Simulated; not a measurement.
Reactions of CH3ClF2Si (`C[Si](F)(F)Cl`).

Isolated molecules relaxed with PBE0-D4/def2-TZVP; ΔE leaves out vibrations. CBS: MP2 limit from def2 TZ/QZ plus the TZ coupled-cluster correction, frozen cores. This one scheme is used for every species, atoms too. Functionals use def2-TZVPP. Open shells (•) are unrestricted, without spin–orbit coupling. Spin–orbit coupling would lower the free atoms: a little for C, Cl, F, Si. For As, Br outer-core shells are correlated without core-valence functions, so the limit isn't a true one: a few kJ/mol of doubt a bond, and 10 to 20 or more in all where bonds break to atoms. Scalar relativity is left out up to krypton. Each species was taken in one conformer, which may not be the lowest.

| reaction | CCSD(T)/CBS(def2) (eV) |
| --- | --- |
| `C[Si](F)(F)Cl` → `[CH2]` (triplet) + `F[SiH](F)Cl` | 5.13 |
| `C[Si](F)(F)Cl` + H–F → `C[Si](F)(F)F` + HCl | -0.55 |
| `C[Si](F)(F)Cl` → `F[Si]Cl` + fluoromethane | 4.28 |
| `C[Si](F)(F)Cl` → C• + Cl• + 2 F• + 3 H• + Si• | ? |
| `C[Si](F)(F)Cl` + `[SiH3]C[AsH2]` → `C[AsH]C[SiH3]` + `F[SiH](F)Cl` | 0.46 |
| `C[Si](F)(F)Cl` + `C#N` → `C[Si](F)(F)C#N` + HCl | 0.73 |
| `C[Si](F)(F)Cl` + H₂ → `C[SiH](F)Cl` + H–F | ? |
| `C[Si](F)(F)Cl` + H₂S → `F[Si](F)(S)Cl` + CH₄ | ? |
| `C[Si](F)(F)Cl` + HBr → `C[Si](F)(Cl)Br` + H–F | 0.56 |
| `C[Si](F)(F)Cl` + NH₃ → `N[Si](F)(F)Cl` + CH₄ | -0.62 |

(1) Fill in the missing values. (Best estimate.)

Largest T1 diagnostic: 0.014, for `C#N`.

Results:

(1) Computed: `C[Si](F)(F)Cl` → C• + Cl• + 2 F• + 3 H• + Si•: +33.55 eV; `C[Si](F)(F)Cl` + H₂ → `C[SiH](F)Cl` + H–F: +1.39 eV; `C[Si](F)(F)Cl` + H₂S → `F[Si](F)(S)Cl` + CH₄: -0.45 eV.

Wall-clock times of runs on species here (2 to 13 atoms): PBE0-D4/def2-TZVPP single point (21 runs), 0.05 to 8.5 s each; PBE0-D4/def2-TZVP vibrational analysis (20 runs), 0.15 s to 3.7 min each. They ran on 2 to 4 threads of various AMD EPYC, Arm Neoverse and Intel Xeon processors (where recorded). Some hosts were shared, and the program was a development build.
